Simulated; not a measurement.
All-electron atom: W I in [Xe] 4f14 5d2 6s2 7s2 (not the ground configuration). Method: Dirac Kohn-Sham, XLYP, spin-unpolarised, spherical densities, finite nucleus; open shells are shared between the two j in proportion to 2j + 1; Fermi nuclear charge, rms radius 5.3658 fm; computed with a radial shooting solver on a logarithmic mesh with Libxc functionals.

Radial electron density D(r) = 4 pi r^2 rho(r):

```
   r/bohr * D(r) (the largest magnitude, 135, reaches the edge; | marks zero)
 0.002979 |              *
 0.003524 |                 *
 0.004168 |                     *
 0.004892 |                         *
 0.005787 |                             *
 0.006791 |                                 *
 0.008033 |                                     *
 0.009502 |                                        *
  0.01115 |                                         *
  0.01319 |                                          *
  0.01548 |                                         *
  0.01831 |                                       *
  0.02166 |                                     *
  0.02542 |                                     *
  0.03007 |                                       *
  0.03529 |                                           *
  0.04174 |                                                *
  0.04938 |                                                     *
  0.05795 |                                                      *
  0.06855 |                                                   *
  0.08044 |                                              *
  0.09516 |                                          *
   0.1126 |                                           *
   0.1321 |                                               *
   0.1563 |                                                  *
   0.1848 |                                              *
   0.2169 |                                     *
   0.2566 |                            *
   0.3011 |                         *
   0.3562 |                            *
   0.4214 |                              *
   0.4945 |                           *
    0.585 |                    *
   0.6865 |             *
    0.812 |         *
   0.9606 |      *
    1.127 |     *
    1.333 |   *
    1.565 |  *
    1.851 | *
     2.19 |*
     2.57 |*
     3.04 *
    3.567 *
     4.22 *
    4.992 *
    5.858 *
    6.929 *
    8.132 *
    9.619 *
    11.38 *
    13.35 *
     15.8 *
    18.54 *
```

D(r) has 5 maxima, at r = 0.0126, 0.0566, 0.158, 0.418, 6.15 bohr, and minima at 0.0244, 0.101, 0.296, 4.53 bohr, inside which lie 2.02, 11.08, 29.97, 72.13 electrons.

The run behind this took 0.2 s of wall time on one thread (processor not recorded).
